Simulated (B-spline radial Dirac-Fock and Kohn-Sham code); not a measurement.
Model: independent-particle radiative and Coulomb Auger rates from relativistic LDA hole-state orbitals, with Dirac-Fock energies. Program: a radial B-spline solver. Free neutral atoms.

Q: Order these holes by natural width, smallest first.
A. Sr L2 (2p1/2)
B. Ta K (1s)
C. Ga L3 (2p3/2)
D. Ra M5 (3d5/2)
E. Te K (1s)

A: C (0.783 eV), A (1.43 eV), D (3.27 eV), E (9.66 eV), B (36.8 eV).

Q: Order these holes by fluorescence yield, smallest first.
A. Ne K (1s)
B. Lv M5 (3d5/2)
C. Pb M4 (3d3/2)
D. Bk M5 (3d5/2)
E. Eu L2 (2p1/2)

A: A (0.0158), C (0.0305), D (0.0555), B (0.103), E (0.163).

Q: Order these holes by natural width, smallest first.
A. Cf L2 (2p1/2)
B. Po M4 (3d3/2)
C. Mg L2 (2p1/2)
D. Hs M4 (3d3/2)
E. Fl M4 (3d3/2)

A: C (0.000166 eV), B (2.89 eV), D (6.03 eV), E (7.00 eV), A (11.4 eV).

Q: Order these holes by natural width, smallest first.
A. Sb L3 (2p3/2)
B. Se L2 (2p1/2)
C. Sm K (1s)
D. Si K (1s)
E. Yb L3 (2p3/2)

A: D (0.445 eV), B (1.05 eV), A (2.54 eV), E (4.31 eV), C (19.2 eV).

Values without a named source are computed, but for edge energies of neutral atoms, which are taken from tables.
